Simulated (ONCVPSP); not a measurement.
## What one change does to a pseudopotential (neptunium (Np), ONCV)

ONCVPSP 4.0.1 input, shortened (lines: element, Z, core and valence counts, functional; n l f; lmax; l rc ep ncon nbas qcut; lloc lpopt rc5 dvloc0; l nproj debl; icmod fcfact rcfact), PBE, fully relativistic:

```
  Np 93.00   13    5        4      upf
    1    0    2.00
    2    0    2.00
    2    1    6.00
    3    0    2.00
    3    1    6.00
    3    2   10.00
    4    0    2.00
    4    1    6.00
    4    2   10.00
    4    3   14.00
    5    0    2.00
    5    1    6.00
    5    2   10.00
    5    3    4.00
    6    0    2.00
    6    1    6.00
    6    2    1.00
    7    0    2.00
    3
    0    2.65    0.00    4    8    4.00
    1    2.45    0.00    4    8    4.40
    2    2.75    0.00    4    7    3.60
    3    1.90    0.00    3    8   10.20
    4    5    1.65    0.00
    0    2    3.40
    1    1    0.70
    2    2    2.90
    3    2    2.50
    2    0.15    1.20
```

Open shells are filled in proportion to 2j + 1.

All-electron outer shells of the reference configuration (PBE, scalar-relativistic, ld1.x):

| shell | level (eV) | outermost node (bohr) | outermost maximum (bohr) |
| --- | --- | --- | --- |
| 5d | -104.66 | 0.42 | 0.78 |
| 6s | -49.96 | 0.76 | 1.32 |
| 6p | -23.99 | 0.87 | 1.58 |
| 7s | -4.30 | 1.71 | 3.42 |
| 5f | -4.27 | 0.43 | 1.02 |
| 6d | -2.26 | 1.05 | 2.35 |

Change: s: qcut 3.1; p: qcut 3.4; d: qcut 2.8; f: qcut 7.9.

Cutoffs: the cutoffs (Ha) at which the residual kinetic energy of the hardest occupied pseudo-wave falls to 1 and 0.1 mHa per electron; they do not see the model core or the augmentation charge, which bear on the density cutoff. Errors are all-electron minus pseudo energies relative to the spin-unpolarised reference configuration.

Problem. What does the change do?

Solution. The potential gets softer (36 Ha and 41 Ha → 27 Ha and 31 Ha); of the 3 tests that both files solve, the error grows in 2 and shrinks in 0 by more than 15 % and 0.3 meV (median size 5.8 → 8.1 meV); neither file shows a bound ghost.

| quantity | base | changed |
| --- | --- | --- |
| cutoff, loose | 36 Ha | 27 Ha |
| cutoff, tight | 41 Ha | 31 Ha |
| loose cutoff by channel | s 5.3 Ha, p 6.6 Ha, d 5.0 Ha, f 36 Ha | s 3.4 Ha, p 5.8 Ha, d 6.7 Ha, f 27 Ha |
| bound ghosts | none | none |
| GHOST(+) flags under 300 eV | s at 17.5 eV | s at 14.1 eV |
| tests with a reliable result | 3 of 4 | 3 of 4 |
| error for 5f4 6s2 6p6 6d1 7s1, meV [ΔE 6.83 eV] | -0.9 | -1.1 |
| error for 5f4 6s2 6p6 6d1 7s0, meV [ΔE 19.08 eV] | -5.8 | -8.1 |
| error for 5f4 6s1 6p6 6d1 7s2, meV [ΔE 54.76 eV] | -193 | -227 |
| s: phases at 2.69 bohr within 0.05 rad from the reference energy up to (Ha; the scan ends near 5) | 0.6 | 0.4 |
| p3/2: phases at 2.49 bohr within 0.05 rad from the reference energy up to (Ha; the scan ends near 5) | 0.0 | -0.0 |
| p1/2: phases at 2.49 bohr within 0.05 rad from the reference energy up to (Ha; the scan ends near 5) | -0.2 | -0.1 |
| d5/2: phases at 2.79 bohr within 0.05 rad from the reference energy up to (Ha; the scan ends near 5) | 4.9 | to the end of the scan |
| d3/2: phases at 2.79 bohr within 0.05 rad from the reference energy up to (Ha; the scan ends near 5) | to the end of the scan | to the end of the scan |
| f7/2: phases at 1.93 bohr within 0.05 rad from the reference energy up to (Ha; the scan ends near 5) | to the end of the scan | to the end of the scan |
| f5/2: phases at 1.93 bohr within 0.05 rad from the reference energy up to (Ha; the scan ends near 5) | to the end of the scan | to the end of the scan |
| rms error of d²Exc/dni dnj with the model core, mHa | 3.31 | 3.37 |

The phases are scanned on a grid, which can step over a narrow ghost, so a range of agreement may be shorter than given.

Of two timed runs behind this, the shorter took 9.1 s of wall time and the longer 9.4 s, on one thread (processor not recorded).
